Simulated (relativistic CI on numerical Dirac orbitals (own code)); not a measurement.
One change at a time: Rn42+

Base calculation: Dirac-Coulomb-Breit CI, KLI orbitals optimised for each configuration, a model potential for QED, unscaled Slater integrals.

CI space (outside the closed core [Ar] 3d10): 4s²4p⁶4d⁸, 4s²4p⁶4d⁷4f, 4s²4p⁵4d⁹, 4s4p⁶4d⁹, 4s²4p⁵4d⁸4f, 4s4p⁶4d⁸4f, 4s²4p⁶4d⁷5s, 4s²4p⁶4d⁶4f5s, 4s²4p⁶4d⁷5p, 4s²4p⁵4d⁸5s, 4s²4p⁶4d⁷5f, 4p⁶4d⁹4f, 4s²4p⁶4d⁶5s5p, 4s4p⁶4d⁷4f5s, 4s²4p⁵4d⁸5d, 4s²4p⁶4d⁷6p, 4s4p⁶4d⁸5p, 4s²4p⁶4d⁷6f, 4p⁶4d⁹5p, 4s²4p⁵4d⁸5g, 4s²4p⁵4d⁸6s, 4s²4p⁶4d⁷7p, 4p⁶4d⁸4f5s, 4p⁶4d¹⁰, 4p⁵4d¹⁰4f, 4p⁶4d⁹5s, 4p⁵4d¹⁰5s, 4p⁵4d⁹4f5s. Double excitations out of closed p, d and f shells are left out; levels of such configurations are missing from the list, as are those of other unlisted configurations, and high levels can miss mixing partners. These lack a partner that the ground configuration has and come out too high: 4s²4p⁵4d⁸5d, 4s²4p⁵4d⁸5g, 4s²4p⁵4d⁸6s.

The lowest level and the first level of each name with at least 55 % of one term (blank where a level has no safe partner in the second run):

```tsv
Level	Base (cm⁻¹)	Shift (cm⁻¹)
4s²4p⁶4d⁸ ³F4	0	0
4s²4p⁶4d⁸ ³F3	300607	-300607
4s²4p⁶4d⁸ ³P1	358075	-301813
4s²4p⁶4d⁸ ¹G4	361044	-287619
4s²4p⁶4d⁸ ³F2	631720	
4s²4p⁵4d⁹ ³F°4	2049444	-374904
4s²4p⁶4d⁷4f ³D°1	2060090	
4s²4p⁶4d⁷4f ³P°0	2110145	
4s²4p⁶4d⁷4f ⁵I°8	2121917	-109629
```

At this charge energies of transitions that change n are usually good to better than 1 %, and those within a shell (Δn = 0) to a few per cent.

(1) One thing was changed in a second run, which moved the levels as shown. Which?
A. QED terms removed
B. Breit term removed
C. non-relativistic limit
D. only the first configuration
E. configuration mixing switched off

Answers

(1) C. Non-relativistic limit. Without relativity the fine structure collapses and s electrons lose their extra binding.

LS names give the leading component of a level, which can be under half, so a name can repeat, a term be missing and a line seem to break the LS rules.

Time and hardware: of two timed runs behind this, the shorter needed 3.4 s of wall time and the longer 6.5 s, on one thread of Intel Xeon 6975P-C (Granite Rapids). The hosts were shared with other jobs, which can slow a run.
